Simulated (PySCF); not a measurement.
Isomers of C9H10O2, mass 150.068 u with the commonest isotopes. The calculation used PBE0/pcSseg-1 in PySCF (dipole) on a GFN2-xTB geometry, gas phase. One conformer each, none proved a minimum here; rigid rotors.

Question: Order these by out-of-plane moment Σ m c² = (Ia + Ib − Ic)/2, smallest first.
A. `[CH3:1][O:2][c:3]1[cH:4][cH:5][c:6]([C:7]([CH3:8])=[O:9])[cH:10][cH:11]1` with C1–O2–C3–C4 180°, C5–C6–C7–C8 0°
B. `[CH3:1][CH2:2][O:3][C:4](=[O:5])[c:6]1[cH:7][cH:8][cH:9][cH:10][cH:11]1` with C1–C2–O3–C4 82°, C2–O3–C4–O5 2°, O3–C4–C6–C7 176°
C. `[CH3:1][CH2:2][c:3]1[cH:4][cH:5][cH:6][c:7]([CH:8]=[O:9])[c:10]1[OH:11]` with C1–C2–C3–C4 94°, C6–C7–C8–O9 180°, C7–C10–O11–H 0°

Answer: A (3.18 u·Å²), C (22.23 u·Å²), B (26.04 u·Å²).

Question: Order these by radius of gyration √(Σ m r²/M), smallest first.
A. `[CH3:1][CH2:2][c:3]1[cH:4][cH:5][cH:6][c:7]([CH:8]=[O:9])[c:10]1[OH:11]` with C1–C2–C3–C4 94°, C6–C7–C8–O9 180°, C7–C10–O11–H 0°
B. `[CH3:1][O:2][c:3]1[cH:4][cH:5][c:6]([C:7]([CH3:8])=[O:9])[cH:10][cH:11]1` with C1–O2–C3–C4 180°, C5–C6–C7–C8 0°
C. `[CH3:1][CH2:2][O:3][C:4](=[O:5])[c:6]1[cH:7][cH:8][cH:9][cH:10][cH:11]1` with C1–C2–O3–C4 82°, C2–O3–C4–O5 2°, O3–C4–C6–C7 176°

Answer: A (2.315 Å), C (2.534 Å), B (2.615 Å).

Question: Order these by rotational constant A, largest first.
A. `[CH3:1][CH2:2][O:3][C:4](=[O:5])[c:6]1[cH:7][cH:8][cH:9][cH:10][cH:11]1` with C1–C2–O3–C4 82°, C2–O3–C4–O5 2°, O3–C4–C6–C7 176°
B. `[CH3:1][O:2][c:3]1[cH:4][cH:5][c:6]([C:7]([CH3:8])=[O:9])[cH:10][cH:11]1` with C1–O2–C3–C4 180°, C5–C6–C7–C8 0°
C. `[CH3:1][CH2:2][c:3]1[cH:4][cH:5][cH:6][c:7]([CH:8]=[O:9])[c:10]1[OH:11]` with C1–C2–C3–C4 94°, C6–C7–C8–O9 180°, C7–C10–O11–H 0°

Answer: B (3367 MHz), A (2973 MHz), C (1689 MHz).

```csv
SMILES,point group,Ia (u·Å²),Ib (u·Å²),Ic (u·Å²),κ,μa (D),μb (D),μc (D)
CCc1cccc(C=O)c1O,C1,299.16,527.26,781.95,-0.40,1.03,2.57,0.22
CCOC(=O)c1ccccc1,C1,169.97,819.54,937.43,-0.94,0.38,1.84,0.27
COc1ccc(C(C)=O)cc1,Cs,150.11,879.53,1023.27,-0.94,3.06,1.29,0.01
```

Run times: 3 timed runs behind this (PBE0/pcSseg-1 NMR shielding; inputs of 21 atoms) took 46 to 89 s of wall time each, on one thread (processor not recorded).
